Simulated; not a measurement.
Born–Oppenheimer molecular dynamics of C5H15Al (21 atoms, charge 0, multiplicity 1). It starts at the highest image of a converged band, a first-order saddle point between two minima.

Level of theory: RKS PBE/6-31G*.

```
ensemble                      : NVE (velocity Verlet)
time step                     : 0.5 fs
steps asked                   : 200
starting velocities drawn for : 300 K
seed                          : 2160
```

First frame:

```xyz
21
Properties=species:S:1:pos:R:3
Al 0.106 -0.482 -0.051
C -0.141 -0.380 2.104
H -1.179 -0.338 2.473
H 0.478 -0.936 2.830
H 0.252 0.658 2.120
C 2.031 -0.323 -0.503
H 2.599 -1.037 0.124
H 2.194 -0.655 -1.547
C 2.602 1.100 -0.323
H 3.679 1.153 -0.572
H 2.088 1.835 -0.970
H 2.498 1.458 0.718
C -1.491 0.317 -0.915
H -2.393 -0.082 -0.412
H -1.499 1.405 -0.705
C -1.594 0.087 -2.438
H -2.488 0.571 -2.873
H -0.717 0.490 -2.975
H -1.656 -0.988 -2.685
H -0.244 -2.188 0.320
H -0.233 -1.582 1.191
```

Q: What does the run give?

A: The run went to its last step.

- steps done: 200
- time covered: 100 fs
- mean temperature over the second half: 527 K
- spread of the potential energy over the second half: 6.7 meV per atom
- mean potential energy of the second half above the start: -26.4 meV per atom

The conserved energy stayed within 0.23 meV per atom of its start (net change 0.077 meV per atom), so the integration is sound. The kinetic energy rose, since the run started high on the potential surface and went downhill. It ends in pieces (C4H11Al + CH4), so much of that is their flight and rotation, not heat. A run of 0.1 ps of so small a system gives no equilibrium averages. The orbitals stay closed-shell, which can raise the energy where a bond breaks towards radicals; this wasn't checked here.

Q: What happens to the structure?

A: Between its relaxed ends the band would form Al1–H20, C2–H21 and break Al1–C2, H20–H21. These pairs go: Al1–H20 1.78 → 1.67 Å, C2–H21 1.51 → 1.17 Å, Al1–C2 2.17 → 4.68 Å, H20–H21 1.06 → 5.74 Å. In the last frame they stand as after the step (other bonds may differ from the relaxed reactants and products). Also parted: Al1–H21 1.69 → 5.06 Å. It ends as C4H11Al + CH4. Pairs count as bonded within 1.25 times the sum of covalent radii (0.12 Å more for H–H). Another seed would give other details.

Q: How do temperature and energy run in time?

A: 
```json
{"time (fs)": "0", "T (K)": "300", "potential energy less start (eV)": "0.000", "conserved less start (meV/atom)": "0.00"}
{"time (fs)": "8", "T (K)": "133", "potential energy less start (eV)": "0.414", "conserved less start (meV/atom)": "0.22"}
{"time (fs)": "16", "T (K)": "360", "potential energy less start (eV)": "-0.146", "conserved less start (meV/atom)": "0.08"}
{"time (fs)": "24", "T (K)": "558", "potential energy less start (eV)": "-0.633", "conserved less start (meV/atom)": "0.04"}
{"time (fs)": "32", "T (K)": "522", "potential energy less start (eV)": "-0.541", "conserved less start (meV/atom)": "0.15"}
{"time (fs)": "40", "T (K)": "603", "potential energy less start (eV)": "-0.746", "conserved less start (meV/atom)": "-0.04"}
{"time (fs)": "48", "T (K)": "519", "potential energy less start (eV)": "-0.535", "conserved less start (meV/atom)": "0.13"}
{"time (fs)": "56", "T (K)": "532", "potential energy less start (eV)": "-0.569", "conserved less start (meV/atom)": "0.05"}
{"time (fs)": "64", "T (K)": "444", "potential energy less start (eV)": "-0.351", "conserved less start (meV/atom)": "0.14"}
{"time (fs)": "72", "T (K)": "468", "potential energy less start (eV)": "-0.409", "conserved less start (meV/atom)": "0.10"}
{"time (fs)": "80", "T (K)": "532", "potential energy less start (eV)": "-0.569", "conserved less start (meV/atom)": "0.03"}
{"time (fs)": "88", "T (K)": "582", "potential energy less start (eV)": "-0.689", "conserved less start (meV/atom)": "0.11"}
{"time (fs)": "96", "T (K)": "614", "potential energy less start (eV)": "-0.769", "conserved less start (meV/atom)": "0.06"}
```

Time of the run: 6.5 min on 4 threads of Arm Neoverse V2, on a shared host, peak memory 0.2 GiB.
